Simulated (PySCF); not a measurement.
These are TPSSh-D3(BJ)/def2-TZVP // BP86-D3(BJ)/def2-SVP (PySCF) values and carry that method's errors. Gas-phase values, no solvent. One relaxed conformer stands for a flexible species; it need not be the lowest. 

Reference species: [Zr(formamidinato)(Cl)3] (neutral, multiplicity 1).

```
Quantity                                                        Result
------------------------------------------------------------  --------
mean distance from the central atom to its bonded neighbours   2.370 Å
coordination number                                                  6
HOMO–LUMO gap                                                  4.44 eV
LUMO                                                          -2.69 eV
```

Changed species: [Zr(formamidinato)(Br)3] (X = Br; the reference has X = Cl).

Q: Give the shifts of the mean distance from the central atom to its bonded neighbours, coordination number, HOMO–LUMO gap and LUMO.

A: the mean distance from the central atom to its bonded neighbours increases by 0.074 Å, to 2.444 Å; the coordination number stays essentially unchanged; the HOMO–LUMO gap decreases by 0.14 eV, to 4.30 eV; the LUMO falls by 0.12 eV, to -2.81 eV.
